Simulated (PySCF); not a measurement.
CH7GaO, neutral, multiplicity 1. Atoms are numbered in the order given.

```xyz
10

Ga     0.4567     0.1236     0.0000
H      1.1957    -0.2500     1.3530
H      1.1957    -0.2500    -1.3530
C     -0.9263     1.5311     0.0000
H     -1.5680     1.4714    -0.8937
H     -1.5680     1.4714     0.8937
H     -0.4536     2.5281     0.0000
O     -0.7853    -1.6913     0.0000
H     -0.5591    -2.2293    -0.7711
H     -0.5591    -2.2293     0.7711
```

Geometry optimised at ωB97X-D3(BJ)/def2-SVP. The structure was generated by enumeration; whether it is a known compound was not checked.

Calculation: HF/pcSseg-1 run with PySCF.

GIAO shieldings, no solvent; atoms alike by connectivity are averaged. δ = σ(ref) − σ: ¹H against TMS (σ = 31.99 ppm); ¹³C against TMS (σ = 192.6 ppm); ¹⁷O against H2O (σ = 333.0 ppm), references at their B3LYP-D3(BJ)/def2-TZVP geometries, non-relativistic.

**Question.** Estimate the chemical shifts. (An estimate is asked for; the answer gives what the named calculation found.)

**Answer.** 
```
nucleus       atoms  count  δ (ppm)
-------  ----------  -----  -------
¹H           H2, H3      2     4.58
¹H          H9, H10      2     3.21
¹H       H5, H6, H7      3     0.07
¹³C              C4      1     -7.1
¹⁷O              O8      1      8.7
```
